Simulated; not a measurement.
Values are calculated unless marked as measured or tabulated.
Ionisation of Md, [Rn] 5f13 7s2, to Md+, [Rn] 5f13 7s1, under several functionals. Scalar-relativistic Kohn-Sham, spin-polarised, spherical densities, finite nucleus; open shells are filled with parallel spins first (spin-orbit coupling, left out, can overturn this in heavy ions); a radial shooting solver on a logarithmic mesh with Libxc functionals.

functional,E(Md) (hartree),Exc (hartree),IE (eV),-e(HOMO) (eV),<r> HOMO (bohr),IE error (eV)
r2SCAN,-35612.7090,-561.0139,6.338,4.151,3.873,-0.242
"LDA (Slater exchange, Perdew-Wang correlation)",-35591.4248,-544.1092,6.857,4.268,3.768,+0.277
Wu-Cohen GGA,-35606.3603,-558.8505,6.485,4.081,3.789,-0.095
"LDA (Slater exchange, VWN5 correlation)",-35591.4667,-544.1516,6.850,4.267,3.768,+0.270
exchange-only r2SCAN,-35606.1508,-554.3586,5.518,3.512,4.004,-1.062
exchange-only PBE,-35601.9415,-554.3478,5.987,3.472,3.929,-0.593
AM05,-35592.3903,-545.1084,6.499,4.021,3.810,-0.081
PBEsol,-35600.2320,-552.8130,6.555,4.085,3.802,-0.025

NIST Atomic Spectra Database: 6.6 eV (semi-empirical). Closest: PBEsol. The Delta-SCF values span 1.34 eV, the total energies 21.28 hartree. The highest occupied level is 7s. Open shells are spherical and high-spin; term and fine-structure splittings are not resolved. Spin-orbit splitting is averaged out at the scalar-relativistic level.

Run times: 16 timed runs behind this took 0.41 to 0.51 s of wall time each (median 0.47 s), on one thread of Arm Neoverse N1. The hosts were shared with other jobs, which can slow a run.
